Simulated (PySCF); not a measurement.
## Computed properties of In(F)2(Me)(SH2) (CH5F2InS), SMILES S.[CH3][In]([F])[F] (of its parts, which are bonded in the computed structure), neutral, multiplicity 1

In(F)2(Me)(SH2) (CH5F2InS), SMILES S.[CH3][In]([F])[F] (of its parts, which are bonded in the computed structure), neutral, multiplicity 1. Coordinates come from a B3LYP-D3(BJ)/def2-SVP optimisation. The structure was generated by enumeration; whether it is a known compound was not checked. The def2 effective core potentials stand for the cores of In; spin–orbit coupling is left out. One conformer was computed; it need not be the lowest. All values are computed for the isolated molecule unless a solvent is named; none is compared with measurement here.

**Structure.** The optimised structure has Cs symmetry. All 24 harmonic modes at B3LYP-D3(BJ)/def2-SVP (PySCF) are real, so it is a minimum.

**Vibrations.** The strongest infrared lines (harmonic, unscaled, degenerate partners summed) lie at 469 cm⁻¹ (107 km/mol, H 90 %), 154 cm⁻¹ (57 km/mol, F 80 %, In 14 %), 150 cm⁻¹ (55 km/mol, F 48 %, In 32 %, S 16 %). The softest mode is at 34 cm⁻¹ and the zero-point energy is 35.8 kcal/mol.

**Electronic structure.** r2SCAN/def2-TZVP (PySCF) places the frontier levels at -7.54 and -1.76 eV, a gap of 5.78 eV, and gives a dipole moment of 3.39 D and a mean polarisability of 68.9 bohr³. PBE/def2-TZVP (PySCF) at the same geometry gives -7.21 and -2.04 eV, so its gap is 0.61 eV narrower. An orbital gap is neither the optical nor the fundamental gap.

**Excitations.** TDA-PBE0/def2-SVPD (PySCF) has S1 at 6.53 eV (190 nm, f = 0.285, bright); the most intense of the 10 singlets computed lies at 6.53 eV (f = 0.28). T1 (TDA) is at 5.40 eV, 1.13 eV under S1. TDA-PBE/def2-SVPD (PySCF) puts S1 at 5.52 eV. No vertical singlet excitation falls in the visible range (under 3.1 eV).
